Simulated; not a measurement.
Numerical settings for the astatine ion At2+, [Hg] 6p3. Calculated with a radial shooting solver on a logarithmic mesh with Libxc functionals: scalar-relativistic Kohn-Sham, PBE, spin-polarised, spherical densities, finite nucleus; open shells are filled with parallel spins first (spin-orbit coupling, left out, can overturn this in heavy ions); Fermi nuclear charge, rms radius 5.5391 fm. The defaults (mesh step 0.008 in ln r, mesh end at 40 bohr or more with all orbitals vanishing there, Anderson mixing 0.5 over 9 steps, residual threshold near 1e-9 with the energy settled to 1e-9 hartree or 1e-11 of itself, here a cap of 100 iterations) give E = -22858.930 hartree and 6p at -24.017 eV in 15 iterations. Run on one thread of a shared host, so times are rough (Arm Neoverse V1): 0.31 s of CPU time, 0.31 s wall, 15 iterations on 2299 mesh points. Changes against that run (0 stands for a change within the tolerance of the run):

setting,iterations,converged,E (mhartree),e(6p) (meV),CPU (s)
mesh step in ln r 0.03,15,yes,+0.00991,0,0.1
mesh step in ln r 0.005,15,yes,0,0,0.49
mesh step in ln r 0.012,15,yes,0,0,0.21
mesh end (bohr) 8,15,yes,+0.0504,+2.44,0.3
mesh end (bohr) 400,15,yes,0,0,0.32
residual threshold 0.001,10,yes,0,-0.0288,0.24
residual threshold 1e-05,10,yes,0,-0.0288,0.24
mixing 0.2,18,yes,0,0,0.36
"linear mixing, mixing 0.8",59,yes,0,0,1.1
"linear mixing, mixing 0.05",100,no,-4.86,-26.2,1.9
mixing history 3,17,yes,0,0,0.33
iteration cap 2,2,no,+2.89e+03,-1.25e+04,0.07

No run marked as converged misses the energy by more than 1 mhartree. A mesh that ends early acts as a hard wall.
